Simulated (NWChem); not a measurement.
|  | SMILES | formula | geometry optimised at |
|---|---|---|---|
| A | [Si](Cl)(Cl)(O)I | SiHOICl2 | PBE-D3(BJ)/def2-SVP |
| B | C[S][Mg][Br] | CH3BrMgS | PBE0/def2-SVP |
| C | [OH][Ge][SH] | GeH2SO, singlet | PBE0/def2-SVP |
| D | [OH][InH][Cl] | InH2OCl | PBE0/def2-SVP |

Problem. Rank by dipole moment, lowest first, as NWChem gives it at B97-2/def2-SVP; def2 core potentials past Kr. Flexible species stand in one conformer each, which need not be the lowest.

Solution. C (0.87 D), A (1.38 D), B (1.75 D), D (3.79 D)
